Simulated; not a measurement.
Reactions of `O[CH2][GeH2][SiH3]`.

Isolated molecules relaxed with PBE0-D4/def2-TZVP; ΔE leaves out vibrations. CBS: MP2 limit from def2 TZ/QZ plus the TZ coupled-cluster correction, frozen cores. This one scheme is used for every species. Double bonds are as drawn, so ΔE can hold a change between cis and trans. DFT in def2-TZVPP. B3LYP here is the variant with VWN-RPA as its local correlation; programs differ in this. For Br, Ge outer-core shells are correlated without core-valence functions, which leaves a few kJ/mol of doubt a bond. Scalar relativity is left out up to krypton. Each species was taken in one conformer, which may not be the lowest.

```tsv
reaction	B3LYP-D4 (kcal/mol)	CCSD(T)/CBS(def2) (kcal/mol)
`O[CH2][GeH2][SiH3]` + H₂S → `[SiH3][GeH2][SH]` + CH₃OH	-17.7	-16.8
`O[CH2][GeH2][SiH3]` + `CC/C=C\Br` → `C[CH2][GeH2][SiH3]` + `OC/C=C/Br`	-3.2	-3.3
`O[CH2][GeH2][SiH3]` + `O[Si]O[SiH3]` → `[SiH3]O[Si]O[SiH3]` + `O[CH2][GeH3]`	-19.0	-18.5
`O[CH2][GeH2][SiH3]` + `O[SiH](F)[SiH3]` → `[SiH3][GeH2][SiH3]` + `OC[SiH](O)F`	-13.1	-13.1
`O[CH2][GeH2][SiH3]` + CH₃SH → `C[S][GeH2][SiH3]` + CH₃OH	-18.4	-17.5
`O[CH2][GeH2][SiH3]` + `C=C(N)N` → `[NH2][GeH2][CH2]O` + `C=C(N)[SiH3]`	-3.8	-5.1
`O[CH2][GeH2][SiH3]` + `N[SiH2]F` → `F[SiH2]N[SiH3]` + `O[CH2][GeH3]`	-8.1	-8.4
```

Largest T1 diagnostic: 0.014, for `O[Si]O[SiH3]`.

Wall-clock times of runs on species here: CCSD(T)/def2-TZVPP single point (20 runs), 0.3 s to 6.1 min each. They ran on 2 to 4 threads of various AMD EPYC, Arm Neoverse and Intel Xeon processors (where recorded), plus one NVIDIA H100 GPU for 3 of the runs. Some shared hosts and GPUs; development build.
